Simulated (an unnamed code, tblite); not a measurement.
Forces on C₁₂H₈F₆IP (relaxed from a model of dibenziodolium hexafluorophosphate, whose bonding it doesn't keep) at its PBE-D4/def2-SVP geometry. Charge 0, multiplicity 1.

In the def2 sets I takes a core potential; there is no spin–orbit coupling. The xTB rows come from tblite. Single mean-field runs in def2-TZVP are fitted with def2-universal-jkfit. In the singlet geometry the species has come apart into loosely held pieces.

GFN2-xTB (tblite), largest force 1.21 eV/Å:

```xyz
28
positions Å, forces eV/Å
F     0.481   -1.502    3.569    0.538    0.319   -0.542
P     1.478   -0.844    2.494   -0.016   -0.037    0.198
F     1.395    0.536    3.324    0.045   -0.644   -0.424
F    -0.693    0.044    1.744    0.603   -0.197    0.164
F     2.862   -1.400    3.023   -1.055    0.415   -0.421
F     2.004    0.020    1.233   -0.285   -0.412    0.580
F     1.075   -2.010    1.463    0.196    0.563    0.438
C     0.276   -3.024   -2.007   -0.115    0.237    0.107
C     1.217   -1.989   -2.107   -0.309    0.047    0.174
C     0.903   -0.716   -1.617   -0.161   -0.122    0.077
C    -0.346   -0.445   -1.016    0.098   -0.635   -0.238
C    -1.283   -1.499   -0.944    0.708   -0.090   -0.302
C    -0.979   -2.780   -1.431    0.284    0.334   -0.053
I    -3.230   -1.176   -0.157    0.192    0.022   -0.073
C    -0.733    1.132    0.909   -0.019    0.382   -0.332
C    -0.885    2.389    1.487    0.012    0.127   -0.338
C    -0.911    3.509    0.641    0.045   -0.226   -0.086
C    -0.773    3.343   -0.746   -0.019   -0.337    0.218
C    -0.609    2.061   -1.291   -0.017    0.035    0.164
C    -0.590    0.915   -0.470   -0.020    0.563    0.105
H     0.512   -4.032   -2.380   -0.144    0.644    0.236
H     2.202   -2.175   -2.560   -0.632    0.120    0.283
H     1.646    0.094   -1.663   -0.461   -0.485    0.007
H    -1.725   -3.584   -1.364    0.461    0.492   -0.029
H    -0.968    2.471    2.579    0.034   -0.021   -0.696
H    -1.034    4.513    1.073    0.082   -0.639   -0.290
H    -0.791    4.220   -1.410    0.011   -0.561    0.418
H    -0.500    1.927   -2.377   -0.057    0.107    0.656
```

PBE-D4/def2-TZVP (unnamed code), largest force 0.88 eV/Å:

```
F 0.344 0.288 -0.453
P 0.748 -0.263 0.192
F 0.003 -0.545 -0.300
F -0.061 -0.076 0.076
F -0.781 0.299 -0.284
F -0.252 -0.357 0.542
F 0.122 0.513 0.468
C -0.009 0.034 0.013
C -0.042 0.009 0.005
C -0.042 -0.022 -0.023
C 0.003 -0.181 -0.095
C 0.127 -0.017 -0.086
C 0.002 0.047 0.002
I 0.218 -0.041 -0.104
C -0.034 0.460 -0.370
C -0.011 -0.070 -0.048
C 0.007 -0.036 -0.021
C -0.001 -0.043 0.027
C 0.002 0.008 0.046
C -0.022 0.135 0.117
H -0.067 0.287 0.106
H -0.281 0.053 0.130
H -0.206 -0.224 0.012
H 0.210 0.234 -0.017
H 0.014 0.010 -0.297
H 0.037 -0.290 -0.125
H 0.001 -0.250 0.188
H -0.029 0.036 0.301
```

PBE0-D4/def2-TZVP (unnamed code), largest force 1.90 eV/Å:

```
F 0.949 0.717 -1.140
P 1.031 -0.402 0.299
F 0.019 -1.394 -0.836
F 0.046 0.463 -0.341
F -1.666 0.657 -0.621
F -0.621 -0.878 1.316
F 0.349 1.271 1.112
C -0.065 0.228 0.087
C -0.244 0.043 0.100
C -0.199 -0.142 0.032
C 0.076 -0.476 -0.204
C 0.245 -0.006 -0.145
C 0.146 0.220 -0.013
I 0.553 -0.098 -0.236
C -0.017 0.319 -0.298
C 0.013 -0.152 -0.260
C 0.039 -0.250 -0.112
C 0.001 -0.211 0.165
C -0.025 -0.016 0.260
C -0.045 0.404 0.289
H -0.121 0.535 0.195
H -0.521 0.098 0.240
H -0.382 -0.423 0.021
H 0.390 0.432 -0.030
H 0.031 -0.012 -0.562
H 0.067 -0.535 -0.232
H 0.006 -0.464 0.349
H -0.055 0.071 0.565
```

Wall time of the runs with 28 atoms in the input: PBE-D4/def2-TZVP single point in the unnamed code, 6 s on one NVIDIA H100 GPU, with 2 threads; PBE0-D4/def2-TZVP single point in the unnamed code, 7.5 s on one NVIDIA H100 GPU, with 2 threads. They ran on 2 threads of AMD EPYC 7R13, plus one NVIDIA H100 GPU. Each time covers all that its run computed. The hosts and some GPUs were shared with other jobs. The unnamed code was a development build.
